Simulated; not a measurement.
A set of 12 reactions (ligand exchange), with CCSD(T)/CBS values in kJ/mol:

| reaction | ΔE |
| --- | --- |
| `CN(C)[Si]Br` + NH₃ → `CN(C)[Si]N` + HBr | 54.1 |
| `C[S][Ga]([CH3])[F]` + H–F → `C[S][Ga]([F])[F]` + CH₄ | -77.6 |
| `Cl[SiH2][SbH2]` + `N[SiH](O)F` → `N[SiH](F)[O][SbH2]` + `[SiH3]Cl` | 23.2 |
| `[NH2][GaH][O][SiH2]O` + `[CH3][AlH][OH]` → `[CH3][AlH][O][SiH2]O` + `[NH2][GaH][OH]` | 1.6 |
| `F[SiH2][SnH]1[CH2][S]1` + H–F → `F[SiH2]F` + `[CH2]1[S][SnH2]1` | -117.6 |
| `B[SiH2]BO` + `CBNC` → `BN(C)BC` + `OB[SiH3]` | -119.3 |
| `CO[Si]N` + `CNC` → `CN(C)[Si]N` + CH₃OH | 37.5 |
| `C[SiH](F)P` + `O[SiH2]O` → `C[SiH](F)O[SiH2]O` + PH₃ | -115.9 |
| `C#[C][Ge]([F])([F])[Cl]` + H–F → `[F][Ge]([F])([F])[Cl]` + `C#C` | -33.2 |
| `F[SiH]([AlH2])[AlH][Cl]` + `OCS` → `[AlH2][O]CS` + `F[SiH2][AlH][Cl]` | -142.9 |
| `BC[SiH2]CC` + `FC([SiH3])S` → `BSC(F)[SiH3]` + `CC[SiH2]C` | -73.5 |
| `[SiH3][O][GeH2][SiH3]` + `OB(S)S` → `[SiH3]OB(S)S` + `[OH][GeH2][SiH3]` | 14.2 |

Computed with an electronic-structure code on PBE0-D4/def2-TZVP structures; ΔE is electronic, products minus reactants. CCSD(T)/CBS adds triple-zeta CCSD(T) − MP2 to the extrapolated MP2 energy (def2 sets, frozen cores). This one scheme is used for every species. DFT in def2-TZVPP. B3LYP here is the variant with VWN-RPA as its local correlation; programs differ in this. def2 core potentials past Kr. For Br, Ga, Ge, Sb, Sn outer-core shells are correlated without core-valence functions, which leaves a few kJ/mol of doubt a bond. Scalar relativity is left out up to krypton. Each species was taken in one conformer, which may not be the lowest. Close contacts that the SMILES don't draw, and that count in the energies: Cl···Al 2.51 Å in `F[SiH]([AlH2])[AlH][Cl]`; S···Al 2.54 Å in `[AlH2][O]CS`.

Task: Give the mean, mean absolute and largest difference (level minus CCSD(T)/CBS, kJ/mol) for: PBE-D4, PBE0-D4, B3LYP-D4, ωB97M-V, PBE, r2SCAN, HF/def2-TZVPP, MP2/def2-TZVPP, HF/def2-QZVPP, MP2/def2-QZVPP, SCS-MP2/def2-QZVPP, HF/CBS(def2), MP2/CBS(def2), CCSD/CBS(def2). (An estimate is asked.)

Result: the program gave:
```csv
level,mean,mean absolute,largest
PBE-D4,6.2,9.1,20.9
PBE0-D4,4.6,6.1,14.8
B3LYP-D4,-2.8,3.7,-12.9
ωB97M-V,-2.3,4.1,-9.8
PBE,5.5,9.3,23.3
r2SCAN,-1.7,5.2,-17.1
HF/def2-TZVPP,-12.9,16.9,-39.1
MP2/def2-TZVPP,-2.5,3.7,-11.2
HF/def2-QZVPP,-14.3,18.4,-41.5
MP2/def2-QZVPP,-1.6,2.7,-10.0
SCS-MP2/def2-QZVPP,-5.0,5.5,-13.8
HF/CBS(def2),-14.5,18.7,-41.9
MP2/CBS(def2),-0.1,3.3,-8.5
CCSD/CBS(def2),-1.2,2.2,-5.1
```

The largest T1 diagnostic in the set is 0.016, for `B[SiH2]BO` (customary mark 0.02).

CCSD(T)/CBS is a level of theory with its own doubt, and the functionals carry their triple-zeta basis error, so these figures describe this set and don't rank the functionals.

Wall-clock times of runs on species here (2 to 16 atoms): PBE-D4/def2-TZVPP single point (45 runs), 0.2 to 6 s each on 2 to 4 threads, plus one NVIDIA H100 GPU for one of the runs; B97M-V/def2-TZVPP single point (38 runs), 0.45 to 17 s each on 2 to 4 threads; MP2/def2-QZVPP single point (34 runs), 3.9 to 49 s each on 2 to 4 threads, plus one NVIDIA H100 GPU for 2 of the runs; PBE0-D4/def2-TZVP vibrational analysis (38 runs), 1.2 s to 3.9 min each on 2 to 4 threads. They ran on various AMD EPYC, Arm Neoverse and Intel Xeon processors (where recorded). Some hosts and some GPUs were shared with other jobs. The program was a development build.
